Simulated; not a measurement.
Values are calculated unless marked as measured or tabulated.
The thorium ion Th5+, 85 electrons, occupied as [Hg] 6p5 (the NIST ground configuration).

Level of theory: scalar-relativistic Kohn-Sham, PBEsol, spin-polarised, spherical densities, finite nucleus; open shells are filled with parallel spins first (spin-orbit coupling, left out, can overturn this in heavy ions); Fermi nuclear charge, rms radius 5.7848 fm (a radial shooting solver on a logarithmic mesh with Libxc functionals).

Energy parts (eV):
| part | energy |
|---|---|
| total | -718987.16 |
| kinetic | 837062.27 |
| electron-nucleus | -1808436.50 |
| Hartree | 264503.25 |
| exchange-correlation | -12116.18 |

Orbitals (lengths in bohr, moments of r in powers of bohr; r(max) is where P^2 peaks):
orbital	occ.	eigenvalue (eV)	r(max)
1s up	1	-109922.8	0.008456
1s down	1	-109922.7	0.008456
2s up	1	-20425.92	0.04998
2s down	1	-20425.90	0.04998
2p up	3	-17116.60	0.04243
2p down	3	-17116.57	0.04243
3s up	1	-5155.679	0.1413
3s down	1	-5155.651	0.1413
3p up	3	-4231.123	0.1434
3p down	3	-4231.092	0.1435
3d up	5	-3398.268	0.1171
3d down	5	-3398.238	0.1171
4s up	1	-1331.710	0.3150
4s down	1	-1331.665	0.3150
4p up	3	-1029.189	0.3356
4p down	3	-1029.141	0.3356
4d up	5	-714.4801	0.3391
4d down	5	-714.4276	0.3391
4f up	7	-377.4626	0.2961
4f down	7	-377.4075	0.2961
5s up	1	-330.4792	0.6596
5s down	1	-330.3641	0.6596
5p up	3	-238.0244	0.7321
5p down	3	-237.9084	0.7322
5d up	5	-138.1770	0.8333
5d down	5	-137.9905	0.8332
6s up	1	-91.6894	1.400
6s down	1	-90.9231	1.397
6p up	3	-67.5965	1.636
6p down	2	-66.7310	1.634

The highest occupied level is 6p down at -66.731 eV. Spin moment in Bohr magnetons: 1.

Timing: the calculation behind this took 0.27 s on one thread (processor not recorded).
